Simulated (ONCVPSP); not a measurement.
## tellurium (Te): ONCV pseudisation with Wu-Cohen, scalar-relativistic reference atom.

ONCVPSP 4.0.1 input, shortened (lines: element, Z, core and valence counts, functional; n l f; lmax; l rc ep ncon nbas qcut; lloc lpopt rc5 dvloc0; l nproj debl; icmod fcfact rcfact), Wu-Cohen, scalar-relativistic:

```
  Te 52.00    6    5  -118130      upf
    1    0    2.00
    2    0    2.00
    2    1    6.00
    3    0    2.00
    3    1    6.00
    3    2   10.00
    4    0    2.00
    4    1    6.00
    4    2   10.00
    5    0    2.00
    5    1    4.00
    3
    0    1.10    0.00    4    7   13.00
    1    1.25    0.00    3    6   13.70
    2    1.00    0.00    4    7    9.00
    3    1.35    0.15    4    7    8.90
    4    5    0.85    6.00
    0    2    0.60
    1    3    3.80
    2    2    1.10
    3    1    2.00
    0    0.00    0.00
```

All-electron outer shells of the reference configuration (Wu-Cohen, scalar-relativistic, ld1.x):

```json
{"shell": "3p", "level (eV)": "-803.84", "outermost node (bohr)": "0.13", "outermost maximum (bohr)": "0.29"}
{"shell": "3d", "level (eV)": "-560.06", "outermost node (bohr)": "–", "outermost maximum (bohr)": "0.24"}
{"shell": "4s", "level (eV)": "-164.20", "outermost node (bohr)": "0.38", "outermost maximum (bohr)": "0.70"}
{"shell": "4p", "level (eV)": "-114.27", "outermost node (bohr)": "0.38", "outermost maximum (bohr)": "0.74"}
{"shell": "4d", "level (eV)": "-41.58", "outermost node (bohr)": "0.36", "outermost maximum (bohr)": "0.81"}
{"shell": "5s", "level (eV)": "-15.16", "outermost node (bohr)": "0.91", "outermost maximum (bohr)": "1.80"}
{"shell": "5p", "level (eV)": "-5.97", "outermost node (bohr)": "1.00", "outermost maximum (bohr)": "2.17"}
```

Problem. Does this generation succeed?

Solution. No. ONCVPSP 4.0.1 stopped with "ERROR pspot: first pseudo wave function has node, program will stop": the optimised pseudo-wave of the first projector has a node, so the radial equation cannot be inverted for a potential. It happened in the s channel.

Time and hardware: the ONCVPSP run behind this lasted 0.23 s of wall time on one thread (processor not recorded).
